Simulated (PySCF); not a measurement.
## Dipole response of At⁺ (astatine, charge +1)

[Xe] 4f14 5d10 6s2 6p4, high-spin 3P determinant. Computed with PySCF 2.14 in aug-cc-pwCVTZ-DK3, with the spin-free X2C one-electron Hamiltonian (Gaussian nucleus). Coupled (time-dependent) response in atomic units; α is the mean over directions.

```csv
method,mean α (bohr³),"α xx, yy, zz",C₆ (like pair),S(−4)
PBE0,23.99,"23.01, 25.96, 23.01",240.2,102.7
```

S(−4) is the Cauchy moment in α(ω) = α(0) + S(−4) ω² + …

Spin-orbit coupling is absent.

α(iu) at PBE0:

| u (hartree) | α(iu) (bohr³) |
| --- | --- |
| 0 | 23.99 |
| 0.0500 | 23.74 |
| 0.100 | 23.02 |
| 0.200 | 20.60 |
| 0.300 | 17.70 |
| 0.500 | 12.62 |
| 0.750 | 8.554 |
| 1.00 | 6.195 |
| 1.50 | 3.798 |
| 2.00 | 2.645 |
| 3.00 | 1.542 |
| 5.00 | 0.7229 |

For an ion, C₆ is the dispersion term alone; charge-induced terms of lower order in 1/R come first.

The components differ because the open shell of this determinant is not spherical; for a pure term their mean is the scalar polarisability.

Spin-orbit coupling is strong in this species (close to jj coupling), so the high-spin LS determinant is a model state, not a physical level.
